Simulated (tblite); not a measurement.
Compound: ethylene oxalate, C4H4O4.
Numbering: `[O:1]=[C:2]1[O:3][CH2:4][CH2:5][O:6][C:7]1=[O:8]` (hydrogens: H9, H10 on C4; H11, H12 on C5)

Computed with GFN2-xTB (tblite), gas phase: L-BFGS steps from a force-field or distance-geometry start until the largest atomic force falls under 0.01 eV/Å.

Step 0: E = -730.6238 eV
```
atom  x, y, z in Å  |  force x, y, z in eV/Å
O1      2.1458   -1.5638    0.6585   -2.454   1.642  -1.317
C2      1.2222   -0.8963    0.1750    2.130  -1.182   1.068
O3      0.0289   -1.4309   -0.1101   -0.294   0.334   0.024
C4     -1.0294   -0.5070   -0.4724    0.193  -0.811   0.718
C5     -0.9226    0.7195    0.4136    0.277   0.319  -0.491
O6      0.3077    1.3908    0.1166    0.304  -0.091  -0.172
C7      1.3978    0.6246   -0.1190    1.423   0.406  -0.527
O8      2.4565    1.0778   -0.5311   -2.217  -0.712   0.868
H9     -0.9326   -0.2834   -1.5289   -0.001   0.270  -0.249
H10    -1.9878   -1.0216   -0.2903    0.410  -0.037  -0.070
H11    -1.7412    1.4136    0.1860    0.264   0.076   0.044
H12    -0.9442    0.4761    1.4760   -0.035  -0.213   0.104
```

Step 1: E = -730.6347 eV
```
atom  x, y, z in Å  |  force x, y, z in eV/Å
O1      2.1107   -1.5404    0.6397    2.479  -2.055   1.271
C2      1.2526   -0.9132    0.1902   -3.018   2.533  -1.538
O3      0.0247   -1.4261   -0.1098    0.025   0.008   0.178
C4     -1.0266   -0.5186   -0.4622    0.366  -0.144   0.036
C5     -0.9187    0.7241    0.4066    0.285   0.014  -0.065
O6      0.3121    1.3895    0.1141    0.164  -0.011  -0.178
C7      1.4182    0.6304   -0.1265   -2.578  -1.420   1.024
O8      2.4248    1.0676   -0.5187    1.923   1.090  -0.747
H9     -0.9326   -0.2796   -1.5325   -0.045   0.132   0.156
H10    -1.9819   -1.0221   -0.2913    0.193  -0.170   0.021
H11    -1.7374    1.4147    0.1867    0.214   0.125  -0.019
H12    -0.9447    0.4730    1.4775   -0.007  -0.103  -0.140
```

Step 2: E = -730.7567 eV
```
atom  x, y, z in Å  |  force x, y, z in eV/Å
O1      2.1248   -1.5525    0.6469   -0.490   0.232  -0.298
C2      1.2345   -0.8974    0.1810    0.061  -0.010   0.096
O3      0.0246   -1.4257   -0.1085    0.036   0.044   0.161
C4     -1.0239   -0.5204   -0.4612    0.217  -0.083  -0.016
C5     -0.9165    0.7245    0.4056    0.190   0.023  -0.030
O6      0.3135    1.3893    0.1127    0.079  -0.047  -0.140
C7      1.4023    0.6213   -0.1202   -0.022  -0.083   0.016
O8      2.4354    1.0742   -0.5228   -0.458  -0.047   0.194
H9     -0.9329   -0.2784   -1.5317   -0.033   0.111   0.159
H10    -1.9802   -1.0233   -0.2912    0.194  -0.161   0.024
H11    -1.7357    1.4156    0.1866    0.220   0.109  -0.023
H12    -0.9448    0.4721    1.4767    0.006  -0.088  -0.143
```

Problem. Estimate the geometry and energy of step 3. (The exact step hangs on the optimiser's Hessian estimate; all steps are aligned on step 2, rigid shifts and turns removed.)

Solution. E = -730.7666 eV, largest force 0.303 eV/Å
```
atom  x, y, z in Å  |  force x, y, z in eV/Å
O1      2.1198   -1.5509    0.6437   -0.221   0.070  -0.161
C2      1.2330   -0.8953    0.1811   -0.085   0.054   0.020
O3      0.0250   -1.4249   -0.1061   -0.007   0.000   0.126
C4     -1.0205   -0.5221   -0.4610    0.104  -0.029   0.024
C5     -0.9135    0.7250    0.4049    0.111   0.009  -0.048
O6      0.3149    1.3886    0.1106   -0.007  -0.013  -0.100
C7      1.3998    0.6188   -0.1191   -0.054  -0.042   0.018
O8      2.4303    1.0744   -0.5206   -0.273  -0.017   0.130
H9     -0.9334   -0.2766   -1.5295   -0.010   0.099   0.108
H10    -1.9772   -1.0257   -0.2909    0.201  -0.143   0.024
H11    -1.7323    1.4172    0.1863    0.220   0.091  -0.026
H12    -0.9447    0.4707    1.4746    0.022  -0.079  -0.114
```

The energy changes by -0.0099 eV. The first-order estimate −F·Δx gives -0.0120 eV and the mean of the old and new forces, exact on a quadratic surface, -0.0099 eV. The step makes an angle of 23° with the force vector and moves no atom by more than 0.006 Å.

What follows is the cost of the whole relaxation. The run took 0.14 s on one thread, Arm Neoverse V1 (aarch64), no GPU, shared host.
